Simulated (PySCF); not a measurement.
**Peak assignment**

Mapped SMILES: `[CH3:1][C:2]1=[CH:3][C@@H:4]([F:5])[CH2:6][CH2:7][C@H:8]1[F:9]` (H(Xn): hydrogen on atom n). Ha(C6), Ha(C7) are cis to F5 on the ring; Hb(C6), Hb(C7) are trans to F5 on the ring.

All values are calculated (PySCF): shieldings: GIAO PBE0/pcSseg-1, geometry: GFN2-xTB. Fast rotation and ring inversion assumed for equivalent nuclei, a single conformation, gas phase, relativity neglected.

Scale: $^{13}$C, $^{1}$H against TMS (reference shieldings calculated alike).

**Question.** Assign these signals to the numbered atoms. $^{13}$C{$^{1}$H} NMR (computed): δ 143.1, 139.0, 92.5, 88.8, 31.2, 28.2, 24.2.

**Answer.** 
```tsv
δ (ppm)	atoms	environment	reason
143.1	C2	fully substituted alkene carbon	as expected for a trigonal carbon in a double bond
139.0	C3	alkene CH	an sp2 carbon of a C=C bond
92.5	C4	allylic sp3 CH bonded to F	the inductive effect lowers its shielding
88.8	C8	allylic sp3 CH bonded to F	–
31.2	C7	sp3 CH2 in a ring	aliphatic region, no heteroatom directly attached
28.2	C6	sp3 CH2 in a ring	–
24.2	C1	allylic methyl carbon	a saturated carbon with 1 carbon neighbour and no heteroatom attached
```

**Question.** Assign these signals to the numbered atoms. $^{1}$H NMR (500 MHz, computed): δ 6.29 (m, 1H), 5.22 (m, 1H), 4.75 (m, 1H), 2.22 (m, 1H), 2.11 (m, 1H), 2.04 (s, 3H), 1.96 (m, 1H), 1.47 (m, 1H).

**Answer.** 
6.29 → H(C3), hydrogen on an alkene CH: attached to an sp2 carbon and in the plane of the double bond
5.22 → H(C4), hydrogen on an allylic sp3 CH bonded to F: its carbon carries F, hence the downfield position
4.75 → H(C8), hydrogen on an allylic sp3 CH bonded to F
2.22 → Ha(C7), hydrogen on an sp3 CH2 in a ring
2.11 → Ha(C6), hydrogen on an sp3 CH2 in a ring
2.04 → H(C1), hydrogen on an allylic methyl carbon: allylic position
1.96 → Hb(C6), hydrogen on an sp3 CH2 in a ring
1.47 → Hb(C7), hydrogen on an sp3 CH2 in a ring

Ha(C7) and Ha(C6); Ha(C6) and H(C1); H(C1) and Hb(C6) lie closer than the usual error of such a calculation, so a measured spectrum could show them in the other order.

Splittings by $^{19}$F in the carbon and heteronuclear signals aren't shown, as no couplings were computed. Shifts are as computed. Against solution values, carbons near 30 ppm lie about +3 ppm off and those near 130 ppm about +5 ppm. Of 1309 compounds with measured shifts, 239 miss one by over three times the rms of a fit or turn the order of signals round; such compounds aren't used in these exercises. No couplings were computed; multiplicities are counted from neighbouring protons, with m where these are inequivalent, close in shift, in a saturated or five-membered ring or joined by F or P, and br s for small geminal =CH2 splittings.

Timing: the PBE0/pcSseg-1 NMR shielding run behind this (19 atoms in its input) took 39 s of wall time on one thread of Arm Neoverse V2, with a peak memory of 0.99 GiB. The host was shared, so the time is rough.
